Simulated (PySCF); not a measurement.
Level of theory: PySCF with B3LYP-D3(BJ)/def2-TZVP // BP86-D3(BJ)/def2-SVP. All species are isolated molecules in the gas phase. One relaxed conformer stands for a flexible species; it need not be the lowest. B3LYP has the VWN-RPA correlation part, as in Gaussian. 

Reference species: [Zr(formamidinato)(Cl)3] (neutral, multiplicity 1).

```yaml
HOMO–LUMO gap: 5.14 eV
mean_distance_from_the_central_atom_to_its_bonded_neighbours: 2.370 Å
HOMO: -7.62 eV
coordination_number: 6
```

After one change: the HOMO–LUMO gap rises by 0.02 eV; the mean distance from the central atom to its bonded neighbours falls by 0.241 Å; the HOMO goes up by 0.59 eV; the coordination number is nearly the same.

### Question
Which change was made? The new species is one of these.
A) [Zr(formamidinato)(NH2)3]
B) [Zr(formamidinato)(H)3]
C) [Zr(formamidinato)(Br)3]
D) [Zr(formamidinato)(F)3]

### Answer
B, [Zr(formamidinato)(H)3]
